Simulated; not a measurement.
Compare A (`COC(F)C(F)F`) with its isomer B (`FCCOC(F)F`).

Isolated molecules relaxed with PBE0-D4/def2-TZVP; ΔE leaves out vibrations. CCSD(T)/CBS adds triple-zeta CCSD(T) − MP2 to the extrapolated MP2 energy (def2 sets, frozen cores). Functionals use def2-TZVPP. B3LYP here is the variant with VWN-RPA as its local correlation; programs differ in this. One conformer a species, not always the lowest.

Q: Which isomer does CCSD(T)/CBS put lower? Give the gap. (Estimate.)

A: the program gave: B, by 17.5 kJ/mol.

Q: Give E(B) − E(A) in kJ/mol with ωB97M-V, PBE0-D4, B3LYP-D4, B2PLYP, CCSD(T)/def2-TZVPP, CCSD(T)/def2-SVP, LDA (SPW92). (An estimate is asked.)

A: Computed: ωB97M-V -19.4, PBE0-D4 -20.3, B3LYP-D4 -18.7, B2PLYP -18.4, CCSD(T)/def2-TZVPP -18.7, CCSD(T)/def2-SVP -20.5, LDA (SPW92) -20.9. None reverses the order clearly.

Q: Does the order hold for the free energy at 298.15 K (harmonic terms from PBE0-D4)? (An estimate is asked.)

A: The calculation gave: Yes: G(B) − G(A) = -16.8 kJ/mol, for one conformer each. Modes under 60 cm⁻¹, often nearly free rotors, make the harmonic entropy too high.

Largest T1 diagnostic: 0.012.

Leaving LDA and LC-ωPBE aside and taking each functional with its dispersion term where it has one, the values, not all of them listed here, spread over 2.8 kJ/mol, from PBE-QIDH to BLYP-D4.

Wall-clock times of runs on species here (12 atoms): BLYP-D4/def2-TZVPP single point (2 runs), 1.4 to 3.1 s each; B3LYP-D4/def2-TZVPP single point (2 runs), 3.2 to 7.5 s each; CCSD(T)/def2-SVP single point (2 runs), 11 to 23 s each; CCSD(T)/def2-TZVPP single point (2 runs), 5.7 to 13 min each. They ran on 4 to 8 threads of Arm Neoverse V1 or Arm Neoverse V2. The hosts were shared, so the times are rough. The program was a development build.
